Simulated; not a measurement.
Consider the cleavage of the Si–B bond: `O[SiH2]B(F)Br` + `C[SiH2]N` → `C[SiH2]N[SiH2]O` + `FBBr`.

Calculated with an electronic-structure code (gas phase, PBE0-D4/def2-TZVP geometries, no zero-point term in ΔE). CCSD(T)/CBS adds triple-zeta CCSD(T) − MP2 to the extrapolated MP2 energy (def2 sets, frozen cores). DFT in def2-TZVPP. B3LYP here is the variant with VWN-RPA as its local correlation; programs differ in this. For Br outer-core shells are correlated without core-valence functions, which leaves a few kJ/mol of doubt a bond. Scalar relativity is left out up to krypton. One conformer a species, not always the lowest.

Is it downhill or uphill in electronic energy at CCSD(T)/CBS, and by how much? (An estimate is asked.)

Computed: Downhill: ΔE = -24.4 kcal/mol.

What do these levels give: PBE0-D4, B3LYP, CCSD/def2-TZVPP, CCSD(T)/def2-TZVPP, MP2/def2-QZVPP, HF/CBS(def2)? (Estimate.)

The program gave: PBE0-D4 -21.8, B3LYP -23.2, CCSD/def2-TZVPP -25.1, CCSD(T)/def2-TZVPP -24.8, MP2/def2-QZVPP -26.4, HF/CBS(def2) -27.7 kcal/mol.

Largest T1 diagnostic among the species: 0.012.

In def2-TZVPP, CCSD(T) changes the Hartree–Fock value by +2.5 kcal/mol (the triples alone add +0.4 kcal/mol) and MP2 changes it by +0.8 kcal/mol. From PBE to PBE0 (25 % exact exchange), in def2-TZVPP and without D4, ΔE moves by −1.8 kcal/mol.

Wall times of runs on species here (4 to 14 atoms): PBE0-D4/def2-TZVPP single point (4 runs), 2.5 to 7 s each on 2 to 4 threads, plus one NVIDIA H100 GPU for one of the runs; PBE0-D4/def2-TZVP vibrational analysis (3 runs), 65 s to 2.2 min each on 2 to 4 threads. They ran on AMD EPYC 7R13 or Arm Neoverse V1 (where recorded). Some hosts and some GPUs were shared, so the times are rough. The program was a development build.
